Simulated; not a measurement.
Initial-state core-level shifts of the fermium ion Fm3+ when its valence configuration changes from [Rn] 5f11. Method: Dirac Kohn-Sham, BLYP, spin-unpolarised, spherical densities, point nucleus; open shells are shared between the two j in proportion to 2j + 1; computed with a radial shooting solver on a logarithmic mesh with Libxc functionals. Shifts are changes of the shell-averaged eigenvalues in eV (positive: less bound).

valence,3d,5d,6s,6p
5f10 7s1,-8.494,-7.859,-6.010,-4.901
5f10 7p1,-10.018,-9.379,-7.508,-6.335
5f9 7s2,-17.671,-16.173,-12.188,-9.903
5f10.5 6d0.5,-3.207,-2.916,-2.022,-1.559
5f9 7p2,-20.678,-19.156,-15.103,-12.681
5f8.5 7s2 7p0.5,-23.246,-21.220,-16.050,-13.125
5f10.5 7p0.5,-4.919,-4.628,-3.734,-3.159
5f9.5 7s0.5 7p1,-14.526,-13.480,-10.569,-8.814
5f9 6d1 7p1,-16.992,-15.525,-11.567,-9.420

Timing: 10 timed runs behind this needed 0.29 to 0.32 s of wall time each (median 0.31 s), on one thread (processor not recorded).
